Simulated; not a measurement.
The americium ion Am2+, configuration [Xe] 4f14 5d10 5f7 6s1.5 6p6 7p0.5 (fractional occupations, a model configuration). All-electron calculation, scalar-relativistic Kohn-Sham, B86b exchange with PBE correlation, spin-polarised, spherical densities, finite nucleus; open shells are filled with parallel spins first (spin-orbit coupling, left out, can overturn this in heavy ions); Fermi nuclear charge, rms radius 5.9048 fm. Program: a radial shooting solver on a logarithmic mesh with Libxc functionals.

Unscreened Slater integrals over Kohn-Sham orbitals (eV). They are taken over the spin-up orbitals. Empty in this configuration: 7s.

integral     value
F0(7p,7p)   5.6725
F2(7p,7p)   3.1497
F0(7p,5f)   7.2531
F2(7p,5f)   1.3874
G2(7p,5f)  0.37453
G4(7p,5f)  0.33793
F0(7p,6p)   7.0688
F2(7p,6p)   1.8334
G0(7p,6p)  0.32827
G2(7p,6p)  0.46030
F0(7p,6s)   7.2123
G1(7p,6s)  0.60049
F0(7p,7s)   6.2839
G1(7p,7s)   3.5605
F0(5f,5f)   19.511
F2(5f,5f)   9.6051
F4(5f,5f)   6.2291
F6(5f,5f)   4.5565
F0(5f,6p)   16.053
F2(5f,6p)   7.2701
G2(5f,6p)   5.0196
G4(5f,6p)   3.6701
F0(5f,6s)   18.391
G3(5f,6s)   5.9716
F0(5f,7s)   9.1559
G3(5f,7s)  0.64176
F0(6p,6p)   14.431
F2(6p,6p)   7.9007
F0(6p,6s)   15.774
G1(6p,6s)   9.7801
F0(6p,7s)   8.8519
G1(6p,7s)  0.96771
F0(6s,6s)   17.782
F0(6s,7s)   9.0858
G0(6s,7s)  0.40741
F0(7s,7s)   7.3227

Derived for the open shells (J is the average intra-shell exchange parameter used in DFT+U). 5f: F4/F2 = 0.649, F6/F2 = 0.474, J = (286 F2 + 195 F4 + 250 F6)/6435 = 0.7927 eV. 7p: J = F2/5 = 0.6299 eV.

The run behind this took 0.48 s of wall time on one thread (processor not recorded).
